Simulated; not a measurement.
Species: Sc13+. Configuration: 1s1.5 2s2 2p4.5 (fractional occupations, a model configuration). Method: Dirac Kohn-Sham, SOGGA, spin-unpolarised, spherical densities, finite nucleus; open shells are shared between the two j in proportion to 2j + 1; Fermi nuclear charge, rms radius 3.5459 fm; computed with a radial shooting solver on a logarithmic mesh with Libxc functionals.

Unscreened Slater integrals over Kohn-Sham orbitals (eV). Large and small components are both included. Empty in this configuration: 3s1/2.

\begin{tabular}{lr}
integral & value \\ \hline
F0(2p3/2,2p3/2) & 87.562 \\
F2(2p3/2,2p3/2) & 41.495 \\
F0(2p3/2,2p1/2) & 87.924 \\
G2(2p3/2,2p1/2) & 41.474 \\
F0(2p3/2,2s1/2) & 80.569 \\
G1(2p3/2,2s1/2) & 46.259 \\
F0(2p3/2,1s1/2) & 119.68 \\
G1(2p3/2,1s1/2) & 20.532 \\
F0(2p3/2,3s1/2) & 39.472 \\
G1(2p3/2,3s1/2) & 4.0369 \\
F0(2p1/2,2p1/2) & 88.292 \\
F0(2p1/2,2s1/2) & 80.835 \\
G1(2p1/2,2s1/2) & 46.162 \\
F0(2p1/2,1s1/2) & 120.85 \\
G1(2p1/2,1s1/2) & 20.775 \\
F0(2p1/2,3s1/2) & 39.521 \\
G1(2p1/2,3s1/2) & 4.0446 \\
F0(2s1/2,2s1/2) & 76.072 \\
F0(2s1/2,1s1/2) & 106.89 \\
G0(2s1/2,1s1/2) & 10.023 \\
F0(2s1/2,3s1/2) & 38.671 \\
G0(2s1/2,3s1/2) & 3.2116 \\
F0(1s1/2,1s1/2) & 353.33 \\
F0(1s1/2,3s1/2) & 44.893 \\
G0(1s1/2,3s1/2) & 2.1247 \\
F0(3s1/2,3s1/2) & 30.118 \\
\end{tabular}

The calculation behind this took 0.05 s of wall time on one thread (processor not recorded).
